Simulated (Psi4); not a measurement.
Au2 (SMILES [Au][Au]), singlet, at a GFN2-xTB geometry (such geometries of metal compounds can be far from the true shape) (core potentials on Au).

The Psi4 input:
```
memory 2 GB

molecule {
0 1
  Au   -0.00000000   -0.00000000   -1.24843889
  Au    0.00000000    0.00000000    1.24843889
}

set basis def2-svp

energy('blyp')
print_variables()
```

Task: What does this run give for the number of basis functions, total energy, dipole moment?

Result: 
| Property | Result |
|---|---|
| number of basis functions | 64 |
| total energy | -542.905284 Ry |
| dipole moment | 0.00 D |
